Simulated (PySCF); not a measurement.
# How methods differ on the ionisation energy of Fr⁸⁴⁺

Fr⁸⁴⁺ [He] 2s1 (2S) → Fr⁸⁵⁺ 1s2 (1S), as a difference of total energies. Calculation: PySCF 2.14, in an even-tempered Gaussian basis (18 s from 71 bohr⁻², ratio 2.2; 8 p from 110 bohr⁻², ratio 2.4; 5 d from 320 bohr⁻², ratio 2.4; 5 f from 490 bohr⁻², ratio 2.4; 4 g from 730 bohr⁻², ratio 2.4); scalar relativity by spin-free X2C-1e. Correlated levels: nothing frozen; virtual orbitals above 40 to 60 times the deepest correlated orbital energy dropped. The calculations carry no spin-orbit coupling.

```csv
method,ionisation energy (eV)
UHF,28730.9
LDA,28713.3
PBE,28742.1
PBE0,28739.3
r2SCAN,28726.8
PW91,28743.5
r2SCAN0,28727.9
MP2 (all electrons),28731.2
SCS-MP2 (all electrons),28731.2
```

For this ion Breit and QED terms and the two-electron picture change, all absent here, outweigh the differences among the correlated methods.

For comparison: 28683.4 ± 0.5 eV (theoretical estimate listed by NIST; NIST Atomic Spectra Database, ionization energies).
